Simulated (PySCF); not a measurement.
Bonds (- single, = double, # triple, : aromatic): N1-C2 1.376 Å, C2:C3 1.403 Å, C3:C4 1.389 Å, C4:C5 1.394 Å, C5:N6 1.331 Å, N6:C7 1.323 Å, C7:C2 1.410 Å. N1 carries H8, H9; C3 carries H10; C4 carries H11; C5 carries H12; C7 carries H13.

Geometry: PBE0-D3(BJ)/def2-SVP; GIAO shifts from PySCF 2.14.0 with density-fitted response routines, gas phase, non-relativistic, averaged over equivalent atoms.

At mPW1PW91/pcSseg-1 (149 basis functions, 12 s wall time on 1 thread of an x86-64 server CPU, shared host):
```json
{"atoms": "N6", "δ (ppm)": "365.7"}
{"atoms": "N1", "δ (ppm)": "68.9"}
{"atoms": "C2", "δ (ppm)": "146.2"}
{"atoms": "C5", "δ (ppm)": "143.8"}
{"atoms": "C7", "δ (ppm)": "139.6"}
{"atoms": "C4", "δ (ppm)": "128.6"}
{"atoms": "C3", "δ (ppm)": "122.1"}
{"atoms": "H13", "δ (ppm)": "8.09"}
{"atoms": "H12", "δ (ppm)": "8.07"}
{"atoms": "H11", "δ (ppm)": "6.95"}
{"atoms": "H10", "δ (ppm)": "6.72"}
{"atoms": "H8/H9", "δ (ppm)": "3.01"}
```

Shifts are taken against calculated references (same method and geometry level): ¹⁵N (σ = 264.17 ppm) against NH3; ¹³C (σ = 183.54 ppm), ¹H (σ = 31.32 ppm) against TMS.

What do these become at PBE0/def2-TZVP?

Answers


```csv
atoms,δ at PBE0/def2-TZVP,change
N6,360.6,-5.1
N1,66.0,-2.9
C2,147.5,+1.3
C5,143.2,-0.6
C7,139.8,+0.2
C4,128.0,-0.6
C3,122.0,-0.1
H13,8.21,+0.12
H12,8.18,+0.11
H11,7.10,+0.15
H10,6.80,+0.08
H8/H9,2.98,-0.03
```

δ = σ(ref) − σ, references computed at the same level: NH3 for ¹⁵N (265.93 ppm); TMS for ¹³C (186.65 ppm), ¹H (31.48 ppm).

The largest change is at N6 (pyridine-type ring nitrogen). Cost: 253 basis functions, 45 s wall time (36 s CPU) on 1 thread of an x86-64 server CPU, shared host. The order of the carbon signals is the same at both levels.

Experimental scales use liquid or dissolved standards, which lie at an offset from isolated NH3 (liquid NH3: subtract about 20 ppm). Unscaled 15N shifts of sp2 nitrogen come out 20 to 40 ppm too high even then.
